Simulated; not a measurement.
Values are calculated unless marked as measured or tabulated.
Species: the neptunium ion Np+. Configuration: [Rn] 5f4 6d1 6f1 (not the ground configuration). Code: a radial shooting solver on a logarithmic mesh with Libxc functionals. Model: scalar-relativistic Kohn-Sham, LDA (Slater exchange, Perdew-Wang correlation), spin-polarised, spherical densities, finite nucleus; open shells are filled with parallel spins first (spin-orbit coupling, left out, can overturn this in heavy ions); Fermi nuclear charge, rms radius 5.7436 fm.

Unscreened Slater integrals over Kohn-Sham orbitals (eV). They are taken over the spin-up orbitals.

integral,value
"F0(6f,6f)",3.0074
"F2(6f,6f)",1.6463
"F4(6f,6f)",1.0948
"F6(6f,6f)",0.80829
"F0(6f,6d)",3.7722
"F2(6f,6d)",0.79809
"F4(6f,6d)",0.33024
"G1(6f,6d)",0.34925
"G3(6f,6d)",0.22342
"G5(6f,6d)",0.16038
"F0(6f,5f)",3.8527
"F2(6f,5f)",0.30774
"F4(6f,5f)",0.094349
"F6(6f,5f)",0.054203
"G0(6f,5f)",0.073752
"G2(6f,5f)",0.074375
"G4(6f,5f)",0.055166
"G6(6f,5f)",0.042217
"F0(6f,6p)",3.8245
"F2(6f,6p)",0.40592
"G2(6f,6p)",0.033220
"G4(6f,6p)",0.029821
"F0(6d,6d)",9.0671
"F2(6d,6d)",4.8141
"F4(6d,6d)",3.2047
"F0(6d,5f)",11.082
"F2(6d,5f)",3.8306
"F4(6d,5f)",2.0909
"G1(6d,5f)",2.4474
"G3(6d,5f)",1.7889
"G5(6d,5f)",1.3352
"F0(6d,6p)",10.633
"F2(6d,6p)",4.9685
"G1(6d,6p)",5.3045
"G3(6d,6p)",3.3294
"F0(5f,5f)",18.139
"F2(5f,5f)",8.8990
"F4(5f,5f)",5.7570
"F6(5f,5f)",4.2055
"F0(5f,6p)",15.283
"F2(5f,6p)",7.0240
"G2(5f,6p)",5.0026
"G4(5f,6p)",3.6343
"F0(6p,6p)",13.887
"F2(6p,6p)",7.5900

Derived for the open shells (J is the average intra-shell exchange parameter used in DFT+U). 5f: F4/F2 = 0.647, F6/F2 = 0.473, J = (286 F2 + 195 F4 + 250 F6)/6435 = 0.7333 eV. 6d: Racah B = F2/49 - 5 F4/441 = 0.06191 eV, C = 35 F4/441 = 0.2543 eV, C/B = 4.11, F4/F2 = 0.666, J = (F2 + F4)/14 = 0.5728 eV. 6f: F4/F2 = 0.665, F6/F2 = 0.491, J = (286 F2 + 195 F4 + 250 F6)/6435 = 0.1377 eV.

Run time: the run behind this took 0.32 s of wall time on one thread (processor not recorded).
